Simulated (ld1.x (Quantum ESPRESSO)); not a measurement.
## Sn (Z = 50) PAW: all-electron and pseudo phase curves

```json
{
 "Element": "Sn",
 "Generator": "ld1.x (Quantum ESPRESSO) 7.5",
 "Type": "PAW",
 "Functional": "LDA (PZ)",
 "Relativity": "scalar-relativistic",
 "Frozen core": "[Kr] 4d10",
 "Valence charge": "4",
 "Reference configuration": "5s2 5p2",
 "Partial waves": "5s (bound): rcut 1.70, rcutus 2.25 bohr; 5s channel at 1.35 Ry: rcut 1.70, rcutus 2.25 bohr; 5p (bound): rcut 1.60, rcutus 2.20 bohr; 5p channel at 2.2 Ry: rcut 1.60, rcutus 2.20 bohr",
 "Local potential": "all-electron potential smoothed inside 1.75 bohr (lloc = -1)",
 "Core correction": "a·sin(br)/r model core, default radius (ld1.x builds one for every PAW set, though the input has nlcc=.false.)",
 "Augmentation charge": "PSQ, inside the norm-conserving radii"
}
```

The phase is arctan(r·u′/u) with u = r·R(r), unwrapped; energies in Ry, scanned from -3 to 5 Ry. A pole is an energy at which the radial function vanishes at the test radius. The pseudo phase is shifted by a multiple of π to meet the all-electron one at the reference energy, and phase errors are pseudo minus all-electron; the curves can meet again beyond the range given. Levels narrower than the energy grid can be missing from the lists of poles.

```csv
channel,radius (bohr),reference energy (Ry),"poles, all-electron","poles, pseudo",unbroken range about the reference energy with phases within 0.05 rad,phase error 1 Ry above the reference energy (rad)
s,2.44,-0.79,1.08,1.08,the whole range,-0.000
p,2.44,-0.28,2.49,2.49,below 4.9,-0.000
```

Note: ghost state, extra bound levels that the all-electron valence spectrum of the same l lacks: d at -1.35 eV. A true bound ghost makes a file unfit for plane-wave use.

Phases in the p channel:

```tsv
E (Ry)	all-electron	pseudo
-3.00	1.293	1.291
-2.52	1.257	1.256
-2.04	1.205	1.204
-1.56	1.122	1.122
-1.08	0.971	0.971
-0.60	0.628	0.628
-0.12	-0.193	-0.193
0.36	-0.958	-0.958
0.84	-1.269	-1.269
1.32	-1.412	-1.412
1.80	-1.495	-1.495
2.28	-1.551	-1.551
2.76	-1.594	-1.595
3.24	-1.632	-1.633
3.72	-1.668	-1.671
4.20	-1.706	-1.714
4.68	-1.750	-1.776
```

Time and hardware: the run behind this took 2.2 s of wall time on one thread (processor not recorded).
